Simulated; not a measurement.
The bismuth ion Bi15+, 68 electrons, occupied as [Xe] 4f14 (the NIST ground configuration). Method: scalar-relativistic Kohn-Sham, LB94 model potential, spin-unpolarised, spherical densities, finite nucleus; Fermi nuclear charge, rms radius 5.5211 fm; computed with a radial shooting solver on a logarithmic mesh with Libxc functionals.

Local quantities along the radius. ELF = 1/(1 + alpha^2) is the electron localisation function; alpha = (tau - tau_W)/tau_unif compares the Pauli kinetic energy density with that of the uniform gas; -r V(r) is the screened charge that the Kohn-Sham potential presents (atomic units). tau is taken from the large components.

r (bohr),ELF,alpha,-r V(r)
0.0007009,1.000,0.02070,82.68
0.0009274,1.000,0.02203,82.56
0.001227,0.999,0.02406,82.40
0.001624,0.999,0.02712,82.19
0.002148,0.999,0.03182,81.91
0.002865,0.998,0.03952,81.53
0.003791,0.997,0.05203,81.04
0.005016,0.995,0.07416,80.41
0.006637,0.987,0.1165,79.60
0.008781,0.960,0.2051,78.57
0.01171,0.855,0.4115,77.23
0.0155,0.590,0.8343,75.56
0.0205,0.355,1.349,73.46
0.02713,0.390,1.250,70.86
0.0359,0.626,0.7731,67.81
0.04788,0.743,0.5880,64.14
0.06335,0.591,0.8327,59.99
0.08382,0.349,1.365,55.14
0.1109,0.519,0.9635,49.74
0.1479,0.714,0.6323,43.99
0.1957,0.463,1.076,38.27
0.259,0.332,1.418,32.27
0.3426,0.677,0.6912,26.84
0.4533,0.650,0.7341,22.56
0.6046,0.375,1.291,19.44
0.8,0.511,0.9786,17.56
1.059,0.698,0.6575,16.79
1.401,0.398,1.230,16.48
1.853,0.021,6.747,16.26
2.472,0.000,126.9,16.12

On this mesh the ELF has minima near r = 0.024, 0.084, 0.22, 0.60 bohr, which separate the shells, and maxima near 0.048 (0.74), 0.15 (0.71), 0.40 (0.71), 1.1 (0.70).

The calculation behind this took 8.8 s of wall time on one thread (processor not recorded).
